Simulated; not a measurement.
CH₃Zn (SMILES [CH3][Zn]), doublet, at a GFN2-xTB geometry (such geometries of metal compounds can be far from the true shape) (the spin is typed, not shown lowest); PBE/pcseg-1.

Starting point, a job that works:

Here is a job for the program.
Input:
```yaml
crystal:
  periodic: [false, false, false]
  atoms:
    - {symbol: Zn, position_ang: [-0.38392717, -0.22517148, -0.29469127]}
    - {symbol: C, position_ang: [1.19468286, 0.70067589, 0.91700364]}
    - {symbol: H, position_ang: [1.73777100, -0.07527670, 1.44514627]}
    - {symbol: H, position_ang: [0.74205525, 1.38249865, 1.62850049]}
    - {symbol: H, position_ang: [1.86989167, 1.24386721, 0.26506955]}
basis:
  gaussian:
    orbitals: pcseg-1.json
hamiltonian:
  xc: pbe
magnetization: {spin_polarized: true, initial_magnetization: 1}
```
The basis file holds pcseg-1 in the JSON format of the Basis Set Exchange.

It converges to -1818.72519 Eh.

Edit:
```diff
 crystal:
-  periodic: [false, false, false]
   atoms:
```

Q: What happens when this is run?

A: periodic was left out. The program stops before any SCF cycle: `Error: YAML parse error: error: line 2 column 3: crystal: missing field 'lattice' (a structure is typed as 'lattice' and 'atoms', a molecule's as 'atoms' in Å alone, or read from a run's directory, 'checkpoint')`.

Edit:
```diff
   xc: pbe
-magnetization: {spin_polarized: true, initial_magnetization: 1}
+magnetization: {spin_polarized: true, initial_magnetization: 2}
```

Q: Predict the outcome of the edited job.

A: initial_magnetization was given the multiplicity, not the unpaired electrons. The program stops before any SCF cycle: `Error: a molecule whose nuclei and cores have a total charge of 39 cannot have a net charge of 0 together with 2 unpaired electrons`.

Edit:
```diff
 magnetization: {spin_polarized: true, initial_magnetization: 1}
+accuracy: tight
```

Q: What does the program do after this edit?

A: accuracy has a value that isn't offered. The program stops before any SCF cycle: `Error: YAML parse error: error: line 15 column 1: unknown variant 'tight', expected one of low, medium, high`.

Edit:
```diff
   xc: pbe
-magnetization: {spin_polarized: true, initial_magnetization: 1}
```

Q: What does the program do after this edit?

A: The magnetization block was left out for an open shell. The run ends without an error, but with the result of another method (restricted open-shell): -1818.72432 Eh against -1818.72519 Eh for the correct input (0.544 kcal/mol).
